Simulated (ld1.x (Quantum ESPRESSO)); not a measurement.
# PBE TM dataset for rhodium (Rh), fully relativistic all-electron reference.

Rh, norm-conserving Troullier–Martins (Kleinman–Bylander form), made with ld1.x (Quantum ESPRESSO) 7.5 (PBE, fully relativistic). Core [Ar] 3d10, reference 4s2 4p6 4d8 5s1 5p0. Waves: 4s (bound): rc 1.10 bohr; 4p (bound): rc 1.15 bohr; 4d (bound): rc 1.40 bohr. Local part: all-electron potential smoothed inside 1.05 bohr (lloc = -1). Core correction: Bessel-smoothed model core, default radius (core density twice the valence density).

Open shells are filled in proportion to 2j + 1 (rel_dist='average').

Occupied shells without a wave of their own: 5s. They enter only through the test configuration that unscreens the potential, and ld1.x also counts them in the model core charge.

All-electron outer shells of the reference configuration (PBE, scalar-relativistic, ld1.x):

```json
{"shell": "3p", "level (eV)": "-482.86", "outermost node (bohr)": "0.15", "outermost maximum (bohr)": "0.34"}
{"shell": "3d", "level (eV)": "-300.61", "outermost node (bohr)": "–", "outermost maximum (bohr)": "0.29"}
{"shell": "4s", "level (eV)": "-82.49", "outermost node (bohr)": "0.47", "outermost maximum (bohr)": "0.88"}
{"shell": "4p", "level (eV)": "-50.42", "outermost node (bohr)": "0.47", "outermost maximum (bohr)": "0.94"}
{"shell": "4d", "level (eV)": "-5.94", "outermost node (bohr)": "0.46", "outermost maximum (bohr)": "1.14"}
{"shell": "5s", "level (eV)": "-4.30", "outermost node (bohr)": "1.19", "outermost maximum (bohr)": "2.63"}
{"shell": "5p", "level (eV)": "-0.85", "outermost node (bohr)": "1.35", "outermost maximum (bohr)": "3.93"}
```

Task: Does this generation succeed?

Result: No. ld1.x (Quantum ESPRESSO) 7.5 stopped with "run_pseudo: Errors in PS-KS equation": the pseudo-atom solver did not find the valence states with the expected number of nodes, which is the usual sign of a ghost state. Before that it printed "Warning: n=2, l=0 expected 1 nodes, found 2".

Time and hardware: the calculation behind this lasted 0.86 s of wall time on one thread (processor not recorded).
